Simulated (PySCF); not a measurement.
Compound: C5H10F2OSi.
Geometry (PBE0-D3(BJ)/def2-SVP, Å), atoms numbered from 1 in this order:
```
atom  x, y, z in Å
C1     1.7909    0.1947   -1.0450
C2     1.1941    0.4033    0.3383
C3     0.6695   -0.8866    0.9792
Si4   -0.9485   -1.4441    0.1962
C5    -1.8840    0.2173    0.2460
F6    -2.1917    0.4671    1.5761
C7    -0.9886    1.3555   -0.2379
F8    -0.8700    1.1842   -1.6060
O9     0.2319    1.4654    0.3612
H10    2.6837   -0.4439   -0.9685
H11    2.0900    1.1615   -1.4736
H12    1.0855   -0.2789   -1.7414
H13    1.9870    0.8072    0.9867
H14    1.4515   -1.6611    0.9508
H15    0.4427   -0.6921    2.0408
H16   -1.6665   -2.4575    1.0210
H17   -0.8019   -1.9484   -1.2005
H18   -2.8135    0.2447   -0.3458
H19   -1.4874    2.3234   -0.0603
```

Computed with PySCF at PBE0/pcSseg-1, non-relativistic, on one gas-phase PBE0-D3(BJ)/def2-SVP geometry that isn't relaxed in the solvent. The solvent is an IEF-PCM continuum (Bondi radii, 1.10 Å for H, scaled by 1.2). Only the electrostatic response of the medium enters.

Gas phase at PBE0/pcSseg-1: HOMO -8.07 eV, LUMO 0.76 eV, dipole 1.62 D.

Problem. What does the continuum do to the energy, the frontier levels and the dipole at PBE0/pcSseg-1 in tetrahydrofuran and methanol?

Solution. 
```tsv
solvent	ε	E(solvent) − E(gas) (kJ/mol)	polarisation term (kJ/mol)	distortion of the solute (kJ/mol)	HOMO (eV)	LUMO (eV)	dipole (D)
tetrahydrofuran	7.426	-16.07	-17.57	1.50	-8.02	0.96	1.98
methanol	32.61	-19.22	-21.43	2.21	-8.02	0.99	2.06
```

The polarisation term is half the interaction of the solute with the surface charges that it induces; the rest is the cost of distorting the solute's density. The sum is the electrostatic part of solvation alone. From tetrahydrofuran to methanol the lowering changes by a factor 1.20, Onsager's factor (ε − 1)/(2ε + 1) by 1.18 and ε itself by 4.4.

Problem. Which radius a makes the point-dipole formula ΔE = −[(ε − 1)/(2ε + 1)]·μ²/a³ give the value in methanol, with the gas-phase dipole?

Solution. μ = 0.637 au and |ΔE| = 0.00732 Eh give a = 1.58 Å; the farthest nucleus lies 3.14 Å from the centroid of the nuclei, so such a sphere wouldn't even hold the nuclei. The formula assumes a rigid point dipole at the centre of a sphere.

Problem. Give the dipole vector in the frame of the coordinates (D, pointing from negative to positive charge), gas and methanol.

Solution. Gas (0.88, -1.34, -0.23), solvent (1.05, -1.74, -0.28). Its length changes by +27 % and its direction by 2°.

Problem. Which Hirshfeld charges (PBE0/pcSseg-1) respond most in methanol (means over atoms taken as equivalent)?

Solution. 
```json
{"atoms": "O9", "environment": "cyclic ether oxygen", "gas (e)": "-0.136", "solvent (e)": "-0.149", "change": "-0.013"}
{"atoms": "F6", "environment": "alkyl fluorine", "gas (e)": "-0.111", "solvent (e)": "-0.123", "change": "-0.012"}
{"atoms": "H18", "environment": "methine hydrogen", "gas (e)": "+0.044", "solvent (e)": "+0.054", "change": "+0.010"}
{"atoms": "H14", "environment": "methylene hydrogen", "gas (e)": "+0.047", "solvent (e)": "+0.056", "change": "+0.009"}
{"atoms": "F8", "environment": "alkyl fluorine", "gas (e)": "-0.102", "solvent (e)": "-0.110", "change": "-0.008"}
{"atoms": "H19", "environment": "methine hydrogen", "gas (e)": "+0.047", "solvent (e)": "+0.053", "change": "+0.006"}
```

Problem. How do the nuclear quadrupole coupling constants eQVzz/h respond in methanol?

Solution. 
| nucleus | Q (barn) | gas (MHz) | solvent (MHz) | η gas | η solvent |
| --- | --- | --- | --- | --- | --- |
| 17O at O9 | -0.0256 | -11.94 | -11.74 | 0.70 | 0.70 |

Time and hardware: 3 timed runs behind this (PBE0/pcSseg-1 NMR shielding; inputs of 19 atoms) took 32 to 35 s of wall time each, on one thread of Intel Xeon 6975P-C. The hosts were shared, so the times are rough.
